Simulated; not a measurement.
Lr2+, 101 electrons, occupied as [Rn] 5f14 7s1.

Calculated with a radial shooting solver on a logarithmic mesh with Libxc functionals: scalar-relativistic Kohn-Sham, PBE, spin-polarised, spherical densities, finite nucleus; open shells are filled with parallel spins first (spin-orbit coupling, left out, can overturn this in heavy ions); Fermi nuclear charge, rms radius 5.95 fm (estimated from 0.836 A^(1/3) + 0.57 fm).

Energy parts (Ry):
| part | energy |
|---|---|
| total | -74982.6034 |
| kinetic | 93207.1386 |
| electron-nucleus | -194339.9144 |
| Hartree | 27313.3470 |
| exchange-correlation | -1163.1746 |

Orbitals (lengths in bohr, moments of r in powers of bohr):
| orbital | occ. | eigenvalue (Ry) | <1/r> |
|---|---|---|---|
| 1s up | 1 | -11301.47 | 153.0 |
| 1s down | 1 | -11301.47 | 153.0 |
| 2s up | 1 | -2212.324 | 36.15 |
| 2s down | 1 | -2212.324 | 36.15 |
| 2p up | 3 | -1752.682 | 27.99 |
| 2p down | 3 | -1752.682 | 27.99 |
| 3s up | 1 | -578.8456 | 13.14 |
| 3s down | 1 | -578.8454 | 13.14 |
| 3p up | 3 | -454.3904 | 10.90 |
| 3p down | 3 | -454.3902 | 10.90 |
| 3d up | 5 | -364.8455 | 9.952 |
| 3d down | 5 | -364.8453 | 9.952 |
| 4s up | 1 | -157.6174 | 5.761 |
| 4s down | 1 | -157.6169 | 5.761 |
| 4p up | 3 | -117.1689 | 4.888 |
| 4p down | 3 | -117.1683 | 4.888 |
| 4d up | 5 | -83.03553 | 4.402 |
| 4d down | 5 | -83.03483 | 4.402 |
| 4f up | 7 | -49.19219 | 4.060 |
| 4f down | 7 | -49.19162 | 4.060 |
| 5s up | 1 | -37.77449 | 2.685 |
| 5s down | 1 | -37.77406 | 2.685 |
| 5p up | 3 | -24.68725 | 2.259 |
| 5p down | 3 | -24.68682 | 2.259 |
| 5d up | 5 | -12.83160 | 1.903 |
| 5d down | 5 | -12.83059 | 1.903 |
| 5f up | 7 | -2.07863 | 1.348 |
| 5f down | 7 | -2.07388 | 1.351 |
| 6s up | 1 | -6.40863 | 1.137 |
| 6s down | 1 | -6.40344 | 1.138 |
| 6p up | 3 | -3.40213 | 0.8625 |
| 6p down | 3 | -3.38650 | 0.8663 |
| 7s up | 1 | -1.36859 | 0.4195 |
| 7s down | 0 | -1.29819 | 0.4247 |

The highest occupied level is 7s up at -18.621 eV. The spin density at the nucleus is 588.7 e/bohr^3 (1s 1.8, 2s 0.5, 3s 0.3, 4s -0.2, 5s 0.7, 6s -6.9, 7s 592.3). Spin moment in Bohr magnetons: 1. Summed over all electrons, <r^2> = 56.85 bohr^2, which gives a Langevin (diamagnetic) susceptibility term of -45 x 10^-6 cm^3/mol. The density falls to 0.001 e/bohr^3 at r = 4.01 bohr. For comparison, the ionisation energy in NIST's Atomic Spectra Database is 21.80 eV (theoretical). In exact Kohn-Sham theory the highest level is minus the ionisation energy, but local and semilocal functionals leave it too shallow, through self-interaction and a potential that decays too fast; potentials with the right tail come closer. The electron density at the nucleus is 1.782e+07 e/bohr^3 (large components only).

The run behind this took 0.36 s on one thread (processor not recorded).
